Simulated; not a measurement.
A set of 12 reactions (redistribution), with CCSD(T)/CBS values in kJ/mol:

```json
{"reaction": "`C#C[SiH](OC)OC` + `[F][AlH][F]` → `CO[SiH](F)OC` + `C#[C][AlH][F]`", "ΔE": "7.0"}
{"reaction": "`CS[SiH2][SiH3]` + `FC([SiH3])B[SiH3]` → `FC([SiH3])[SiH2][SiH3]` + `CSB[SiH3]`", "ΔE": "-25.0"}
{"reaction": "`[BH2][SnH2][C]#C` + `O[SiH2][SiH2]Cl` → `C#[C][SnH2][Cl]` + `B[SiH2][SiH2]O`", "ΔE": "6.8"}
{"reaction": "`CBC(C)Cl` + `[OH][Ge]([OH])([F])[Cl]` → `BC(C)Cl` + `C[O][Ge]([OH])([F])[Cl]`", "ΔE": "100.3"}
{"reaction": "`[BH2][AlH][CH3]` + `C[CH2][Zn][Cl]` → `[BH2][Zn][CH2]C` + `[CH3][AlH][Cl]`", "ΔE": "-27.3"}
{"reaction": "`[OH][W]([OH])([OH])([OH])([Cl])[Cl]` + `C[C@@]12[C@H]3[C@H]4[C@H]5[C@@H]1[TiH]45321678([Cl])[C@@H]2[C@H]1[C@H]6[C@@]7(C)[C@@H]28` → `[OH][W]([OH])([OH])([Cl])([Cl])[Cl]` + `C[C@@]12[C@H]3[C@H]4[C@H]5[C@@H]1[TiH]45321678([OH])[C@@H]2[C@H]1[C@H]6[C@@]7(C)[C@@H]28`", "ΔE": "63.9"}
{"reaction": "`S[SiH2]BCl` + `FC1(CCl)O[SiH2]1` → `S[SiH2]BCCl` + `FC1(Cl)O[SiH2]1`", "ΔE": "108.4"}
{"reaction": "`S[SiH2]BCl` + `CS[SiH]1CC1` → `CS[SiH2]BCl` + `S[SiH]1CC1`", "ΔE": "0.3"}
{"reaction": "`P[SiH]1CS1` + `CN[SiH2]F` → `F[SiH2]NP` + `C[SiH]1CS1`", "ΔE": "-39.9"}
{"reaction": "`CB(F)[SiH2]O` + `[MgH][Br]` → `O[SiH2]B(F)Br` + `[CH3][MgH]`", "ΔE": "140.5"}
{"reaction": "`BCBO` + `F[SiH2][SiH]1C[SiH2]1` → `BCB[SiH2]F` + `O[SiH]1C[SiH2]1`", "ΔE": "113.1"}
{"reaction": "`[AlH2][S][SnH3]` + `[SiH3][CH]1[O][GeH2]1` → `[SnH3][CH]1[O][GeH2]1` + `[AlH2][S][SiH3]`", "ΔE": "25.7"}
```

Gas-phase electronic energies from the program, PBE0-D4/def2-TZVP geometries. CCSD(T)/CBS adds triple-zeta CCSD(T) − MP2 to the extrapolated MP2 energy (def2 sets, frozen cores). This one scheme is used for every species. Functionals use def2-TZVPP. B3LYP here is the variant with VWN-RPA as its local correlation; programs differ in this. Elements past krypton have def2 core potentials. For Br, Ge, Mg, Sn, Ti, W outer-core shells are correlated without core-valence functions, which leaves a few kJ/mol of doubt a bond. Scalar relativity is left out up to krypton. Each species was taken in one conformer, which may not be the lowest. Close contacts that the SMILES don't draw, and that count in the energies: Cl···B 2.30 Å in `CBC(C)Cl`; Cl···B 2.13 Å in `BC(C)Cl`.

(1) Give the mean, mean absolute and largest difference (level minus CCSD(T)/CBS, kJ/mol) for: r2SCAN-D4, PBE0-D4, B3LYP-D4, ωB97X-V, B2PLYP, PBE, PBE0, MP2/def2-TZVPP, CCSD/def2-TZVPP, MP2/def2-QZVPP, SCS-MP2/def2-QZVPP, HF/CBS(def2), MP2/CBS(def2), CCSD/CBS(def2). (Best estimate.)

The largest T1 diagnostic in the set is 0.022, for `[OH][W]([OH])([OH])([Cl])([Cl])[Cl]` (customary mark 0.02).

CCSD(T)/CBS is a level of theory with its own doubt, and the functionals carry their triple-zeta basis error, so these figures describe this set and don't rank the functionals.

Results:

(1) The calculation gave: 
```csv
level,mean,mean absolute,largest
r2SCAN-D4,-0.4,4.5,-10.8
PBE0-D4,0.9,4.1,9.0
B3LYP-D4,-1.2,2.5,-10.2
ωB97X-V,0.6,2.6,9.8
B2PLYP,-0.7,2.6,5.0
PBE,-1.9,6.7,-16.5
PBE0,0.8,4.6,8.9
MP2/def2-TZVPP,0.5,4.0,9.4
CCSD/def2-TZVPP,0.2,2.5,7.4
MP2/def2-QZVPP,1.0,4.0,10.3
SCS-MP2/def2-QZVPP,0.8,2.9,8.8
HF/CBS(def2),5.1,12.1,38.1
MP2/CBS(def2),1.4,4.2,11.2
CCSD/CBS(def2),1.1,2.2,6.2
```

Wall times of runs on species here (3 to 30 atoms): PBE0-D4/def2-TZVPP single point (47 runs), 0.55 to 12 s each on 2 to 11 threads, plus one NVIDIA H100 GPU for 6 of the runs; r2SCAN-D4/def2-TZVPP single point (47 runs), 1.1 to 15 s each on 2 to 11 threads, plus one NVIDIA H100 GPU for 6 of the runs; wB97X-V/def2-TZVPP single point (47 runs), 1.8 to 23 s each on 2 to 11 threads, plus one NVIDIA H100 GPU for 6 of the runs; MP2/def2-QZVPP single point (41 runs), 3.9 to 48 s each on 2 to 11 threads, plus one NVIDIA H100 GPU for 9 of the runs; PBE0-D4/def2-TZVP relaxation (47 runs), 2.3 s to 2.2 min each on 2 to 11 threads, plus one NVIDIA H100 GPU for 9 of the runs; PBE0-D4/def2-TZVP vibrational analysis (28 runs), 11 s to 4.3 min each on 2 to 4 threads, plus one NVIDIA H100 GPU for 2 of the runs. They ran on various AMD EPYC, Arm Neoverse and Intel Xeon processors (where recorded). Some hosts and some GPUs were shared, so the times are rough. The program was a development build.
